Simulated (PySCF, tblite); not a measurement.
C4H12O3Si2.
Structure used (GFN2-xTB), in Å, numbered top down from 1:
```xyz
21
C4H12O3Si2 angstrom
C      3.709   -0.273    1.067
O      2.299   -0.143    1.165
C      1.654    0.003   -0.002
O      2.185    0.039   -1.078
O      0.361    0.086    0.242
C     -0.526    0.200   -0.905
Si    -0.939    2.056   -1.082
Si    -1.917   -1.062   -0.532
C     -2.819   -0.517    1.041
H      3.972   -1.101    0.406
H      4.153    0.645    0.675
H      4.059   -0.464    2.078
H      0.031   -0.124   -1.789
H      0.295    2.801   -1.330
H     -1.541    2.513    0.171
H     -1.870    2.197   -2.201
H     -2.815   -1.100   -1.692
H     -1.287   -2.374   -0.339
H     -3.382    0.399    0.878
H     -3.518   -1.276    1.379
H     -2.113   -0.332    1.846
```

The calculation used PBE0/pcSseg-1 in PySCF (dipole) on a GFN2-xTB geometry, gas phase.

Take the most abundant isotopes and a rigid rotor. The values belong to one conformer with, in the numbering `[CH3:1][O:2][C:3](=[O:4])[O:5][C@H:6]([SiH3:7])[SiH2:8][CH3:9]`, C1–O2–C3–O4 -1°, O2–C3–O5–C6 -178°, C3–O5–C6–Si7 -99°, O5–C6–Si8–C9 63°.

(1) What are A, B and C (MHz)?

(2) Classify the top.

(3) What does the inertial defect say?

(4) List the rotational levels J(Ka,Kc) to J = 3 (cm⁻¹).

(5) Which types of transition are allowed, and where do some lines up to J = 5 fall?

(6) Estimate the classical rotational partition function at 50 K, 100 K and 500 K.

Results:

(1) Ia = 304.06, Ib = 775.51, Ic = 919.21 u·Å²; 505379 MHz·u·Å²/I gives A = 1662, B = 651.7, C = 549.8 MHz.

(2) An asymmetric top. Ray's parameter κ = (2B − A − C)/(A − C) = -0.817; −1 is the prolate and +1 the oblate limit.

(3) Not planar: Δ = Ic − Ia − Ib = -160.36 u·Å². For a rigid frame Δ = −2 Σ m c², so Σ m c² = 80.18 u·Å² lies off the ab plane: 17.70 from hydrogen and 62.48 from heavier atoms. The atom farthest from that plane is 1.78 Å away.

(4) Above 0(0,0):
J = 1: 1(0,1) 0.0401, 1(1,1) 0.0738, 1(1,0) 0.0772
J = 2: 2(0,2) 0.1200, 2(1,2) 0.1505, 2(1,1) 0.1607, 2(2,1) 0.2618, 2(2,0) 0.2621
J = 3: 3(0,3) 0.2392, 3(1,3) 0.2655, 3(1,2) 0.2859, 3(2,2) 0.3821, 3(2,1) 0.3833, 3(3,1) 0.5592, 3(3,0) 0.5592

(5) The dipole components are |μa| = 0.10 D, |μb| = 0.54 D, |μc| = 0.59 D. The squared components, which scale the intensities, stand as 0.03 : 0.83 : 1.00 (a : b : c). Some lines, for components of 0.1 D or more:

| type | branch | J(Ka,Kc) | MHz | lower level (cm⁻¹) |
| --- | --- | --- | --- | --- |
| b | R | 5(2,3) ← 4(3,2) | 904 | 0.720 |
| b | Q | 3(1,2) ← 3(0,3) | 1399 | 0.239 |
| b | Q | 5(1,4) ← 5(0,5) | 2013 | 0.593 |
| a | R | 2(0,2) ← 1(0,1) | 2396 | 0.040 |
| b | Q | 4(2,2) ← 4(1,3) | 2797 | 0.452 |
| c | Q | 3(2,2) ← 3(1,2) | 2883 | 0.286 |
| c | Q | 2(2,1) ← 2(1,1) | 3031 | 0.161 |
| a | R | 3(0,3) ← 2(0,2) | 3575 | 0.120 |
| b | Q | 4(2,3) ← 4(1,4) | 3706 | 0.419 |
| b | R | 4(0,4) ← 3(1,3) | 3947 | 0.266 |
| a | R | 4(1,4) ← 3(1,3) | 4588 | 0.266 |
| a | R | 4(3,1) ← 3(3,0) | 4822 | 0.559 |
| c | R | 3(1,2) ← 2(0,2) | 4974 | 0.120 |
| c | Q | 5(3,3) ← 5(2,3) | 5125 | 0.750 |
| b | Q | 5(3,2) ← 5(2,3) | 5134 | 0.750 |
| a | R | 5(0,5) ← 4(0,4) | 5871 | 0.397 |
| a | R | 5(2,4) ← 4(2,3) | 5991 | 0.542 |
| a | R | 5(3,3) ← 4(3,2) | 6029 | 0.720 |
| a | R | 5(1,4) ← 4(1,3) | 6226 | 0.452 |
| c | R | 4(1,3) ← 3(0,3) | 6393 | 0.239 |
| c | R | 3(2,1) ← 2(1,1) | 6672 | 0.161 |
| c | Q | 4(4,1) ← 4(3,1) | 7415 | 0.720 |
| c | Q | 5(5,1) ← 5(4,1) | 9537 | 1.168 |
| b | Q | 5(5,1) ← 5(4,2) | 9537 | 1.168 |
| b | R | 5(2,3) ← 4(1,4) | 9941 | 0.419 |
| c | R | 4(3,2) ← 3(2,2) | 10131 | 0.382 |
| c | R | 5(4,2) ← 4(3,2) | 13441 | 0.720 |
| b | R | 5(5,1) ← 4(4,0) | 15561 | 0.967 |

(6) Point group C1, symmetry number σ = 1; q = (√π/σ)·√((kT/h)³/(ABC)), k/h = 20836.6 MHz/K: 77200 at 50 K, 218000 at 100 K, 2440000 at 500 K.

Its lowest GFN2-xTB frequency is 13i cm⁻¹, too small to tell a flat minimum from a shallow saddle. Constants of a rigid frame at the computed geometry: no zero-point averaging, no centrifugal distortion. A rigid rotor knows nothing of internal rotation, which can split or shift real lines.

Wall time with 21 atoms in the input: PBE0/pcSseg-1 NMR shielding in PySCF, 71 s, on one thread of Intel Xeon Platinum 8488C. The hosts were shared with other jobs.
